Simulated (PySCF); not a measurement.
Correlation energy of No⁹⁰⁺ (nobelium, charge +90)

[Ne] 3s2, closed-shell 1S. All numbers are calculated (PySCF 2.14, scalar relativity by spin-free X2C-1e, in an uncontracted even-tempered set (16 s from 37 bohr⁻², ratio 2.5; 13 p from 48 bohr⁻², ratio 2.5; 4 d from 170 bohr⁻², ratio 2.7; 4 f from 260 bohr⁻², ratio 2.7)). Frozen: 1s2; 10 electrons correlated; the 18 highest virtual orbitals of each spin left out.

```csv
level,correlation energy (mhartree)
CCSD,-518.75
(T),-0.11
CCSD(T),-518.86
```

Diagnostics: T1 = 3.8e-05, D1 = 0.0001, largest double amplitude 0.013.

Cost of the coupled-cluster step: about 7 core-seconds, for 10 correlated electrons.

Iterations:

```
CC2 = 0
CCSD nocc = 5, nmo = 84
frozen orbitals [0, 85, 86, 87, 88, 89, 90, 91, 92, 93, 94, 95, 96, 97, 98, 99, 100, 101, 102]
max_cycle = 100
direct = 0
conv_tol = 1e-08
conv_tol_normt = 1e-06
diis_space = 8
diis_start_cycle = 0
Init t2, MP2 energy = -24304.5520183688  E_corr(MP2) -0.515174807106143
Init E_corr(CCSD) = -0.515174807106142
cycle = 1  E_corr(CCSD) = -0.518457308977099  dE = -0.00328250187  norm(t1,t2) = 0.00135061
cycle = 2  E_corr(CCSD) = -0.518732132720543  dE = -0.000274823743  norm(t1,t2) = 0.00011218
cycle = 3  E_corr(CCSD) = -0.518754832362323  dE = -2.26996418e-05  norm(t1,t2) = 9.57744e-06
cycle = 4  E_corr(CCSD) = -0.518754811670129  dE = 2.06921942e-08  norm(t1,t2) = 3.55017e-08
cycle = 5  E_corr(CCSD) = -0.518754811427917  dE = 2.42211584e-10  norm(t1,t2) = 1.40251e-10
CCSD converged
E(CCSD) = -24304.55559837316  E_corr = -0.5187548114279172
CCSD(T) correction = -0.000105449530676614
```

At this charge the one-electron X2C treatment keeps the bare 1/r₁₂, with no two-electron picture change or Breit term. The effect here is smaller than on the frozen 1s shell; and a scalar Hamiltonian misses the large spin-orbit splitting of the p shells, which matters for ns² → np² pairs.
